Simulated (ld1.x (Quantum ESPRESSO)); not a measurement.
## neptunium (Np): variants of one PAW potential

Base potential:

Np (Z = 93), PAW, made with ld1.x (Quantum ESPRESSO) 7.5 (LDA (PZ), non-relativistic). Core [Xe] 4f14 5d10, reference 5f4 6s2 6p6 6d1 7s2 7p0. Waves: 6s (bound): rcut 3.00, rcutus 3.45 bohr; 7s (bound): rcut 3.00, rcutus 3.45 bohr; 6p (bound): rcut 2.50, rcutus 2.85 bohr; 7p (bound, empty): rcut 2.50, rcutus 2.85 bohr; 6d (bound): rcut 2.30, rcutus 3.20 bohr; 6d channel at 0.1 Ry: rcut 2.30, rcutus 3.20 bohr; 5f (bound): rcut 1.90, rcutus 2.00 bohr; 5f channel at 0.8 Ry: rcut 1.90, rcutus 2.00 bohr. Local part: all-electron potential smoothed inside 1.70 bohr (lloc = -1). Core correction: a·sin(br)/r model core, default radius (core density twice the valence density). Augmentation charge: BESSEL, radius 2.10 bohr.

Cutoffs, loose and tight: the cutoffs (Ry, on a coarse ladder) from which the occupation-weighted sum of valence levels, in a spherical-Bessel basis at the reference potential, stays within 10 and 1 mRy of its value at 400 Ry. They do not see the model core or the augmentation charge, which bear on the density cutoff. Test errors are all-electron minus pseudo excitation energies from the reference, over the configurations 5f4 6s2 6p6 6d1 7s1 7p0; 5f4 6s2 6p6 6d1 7s0 7p0; 5f4 6s2 6p6 6d0 7s0 7p0; 5f5 6s2 6p6 6d1 7s0 7p0; 5f3 6s2 6p6 6d2 7s1 7p0; 5f4 6s2 6p6 6d1 7s0 7p2; 5f4 6s1 6p6 6d1 7s2 7p0 (two spin-polarised tests are not counted in the largest error). A dash means not determined; rows that change the core or the reference have their own tests. The largest error is taken over the tests solved by every variant that gives reliable tests at all: 5f4 6s2 6p6 6d0 7s0 7p0; 5f4 6s2 6p6 6d1 7s0 7p0; 5f4 6s2 6p6 6d1 7s1 7p0.

Cutoffs are not given where the Bessel-basis levels miss the radial ones by over 6 mRy, ghosts where they miss by over 20 mRy; a channel whose overlap is not positive is not tested.

```tsv
change	outcome	bound ghosts	largest test error (meV)
base	generated, overlap not positive	not determined (overlap not positive)	-1.4
reference 5f4 6s2 6p6 6d1.5 7s1.5 7p0	generated, overlap not positive	not determined (overlap not positive)	-8.2 over the solved tests; test run stopped at test 6 of 9 (negative rho)
functional PBE	generated, overlap not positive	not determined (overlap not positive)	-3.6
core correction a·sin(br)/r model core inside 1.40 bohr	generated, overlap not positive	not determined (overlap not positive)	-1.6
wave 6d channel at 0.1 Ry: rcut 2.30, rcutus 3.20 bohr becomes 6d channel at 0.03 Ry: rcut 2.30, rcutus 3.20 bohr	generated, overlap not positive	not determined (overlap not positive)	-1.4
augmentation PSQ, inside the norm-conserving radii	generated, overlap not positive	not determined (overlap not positive)	+30
waves 6s (bound): rcut 2.50, rcutus 2.66 bohr; 7s (bound): rcut 2.50, rcutus 2.66 bohr	generated, overlap not positive	not determined (overlap not positive)	+12
waves 6p (bound): rcut 2.50, rcutus 3.40 bohr; 7p (bound): rcut 2.50, rcutus 3.40 bohr	generated, overlap not positive	not determined (overlap not positive)	test run stopped at test 3 of 9 (negative rho), 2 before it not solved
waves 6d (bound): rcut 2.30, rcutus 2.88 bohr; 6d channel at 0.1 Ry: rcut 2.30, rcutus 2.88 bohr	generated, overlap not positive	not determined (overlap not positive)	+4.6
local potential all-electron potential smoothed inside 2.74 bohr (lloc = -1)	generated, overlap not positive	not determined (overlap not positive)	test run stopped at test 1 of 9 (negative rho)
```

Problem. What comes out with this change to the base: type ultrasoft; local potential all-electron potential smoothed inside 3.05 bohr (lloc = -2); augmentation PSQ, radius 1.50 bohr?

Solution. outcome: failed: chargeps: negative rho. Cause: the spherical valence density built from the smooth waves and the augmentation charge turned negative at some radius.

Timing: 11 timed runs behind this (1 unconverged or failed) lasted 0.19 to 3.6 s of wall time each (median 2.1 s), on one thread (processor not recorded).
